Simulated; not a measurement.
The gradient vanishes at this geometry of AlBr3.

```xyz
4

Al    -0.0002     0.0003     0.0003
Br    -1.8074    -1.3034    -0.0946
Br     0.0082     1.9729    -1.0403
Br     1.7994    -0.6698     1.1346
```
Charge 0, spin multiplicity 1.

Q: A frequency calculation with PBE0/def2-TZVP, unrestricted as run follows. What does it show?

A: Minimum. Modes (cm⁻¹): 90, 90, 171, 231, 508, 509. No other multiplicity that converged ends lower. At this point <S²> = 0.00.
